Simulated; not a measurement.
One change: `[SiH3]B1C[SiH2]1` becomes `[SiH3]B1C[SiH]1[SiH3]`.

PBE0-D4/def2-TZVP geometries, multiplicity 1.

| property | `[SiH3]B1C[SiH2]1` |
| --- | --- |
| HOMO energy (PBE/def2-TZVPP) / eV | -5.90 |
| LUMO energy (PBE0/def2-TZVPP) / eV | -1.87 |
| size of the dipole moment (PBE/def2-TZVPP) / D | 1.54 |
| LUMO energy (B3LYP/def2-TZVPP) / eV | -2.02 |
| HOMO–LUMO gap (PBE/def2-TZVPP) / eV | 3.13 |
| HOMO–LUMO gap (PBE0/def2-TZVPP) / eV | 5.00 |

Question: Give the same properties after the change, and the shifts. (An estimate is asked.)

Answer: Computed: 
```csv
property,`[SiH3]B1C[SiH]1[SiH3]`,shift
HOMO energy (PBE/def2-TZVPP) / eV,-5.77,0.13
LUMO energy (PBE0/def2-TZVPP) / eV,-2.01,-0.14
size of the dipole moment (PBE/def2-TZVPP) / D,1.44,-0.10
LUMO energy (B3LYP/def2-TZVPP) / eV,-2.14,-0.12
HOMO–LUMO gap (PBE/def2-TZVPP) / eV,2.89,-0.24
HOMO–LUMO gap (PBE0/def2-TZVPP) / eV,4.72,-0.28
```

With PBE0 the HOMO rises by 0.15 eV and the LUMO falls by 0.14 eV, so the gap narrows by about 0.29 eV. PBE moves the HOMO by 0.13 eV and ωB97M-V by 0.19 eV. Dipoles are sizes alone; their direction can turn.

B3LYP here is the variant with VWN-RPA as its local correlation; programs differ in this.

Positive LUMOs are unbound, so they and the gaps depend on the basis.

Wall times of runs on species here (11 to 14 atoms): PBE0-D4/def2-TZVPP single point (2 runs), 3.9 to 4.1 s each on 2 to 4 threads; B97M-V/def2-TZVPP single point, 14 s on 2 threads; PBE0-D4/def2-TZVP relaxation (2 runs), 38 to 47 s each on 2 to 4 threads; PBE0-D4/def2-TZVP vibrational analysis, 2.8 min on 2 threads. The processor was Arm Neoverse V2. The hosts were shared, and the program was a development build.
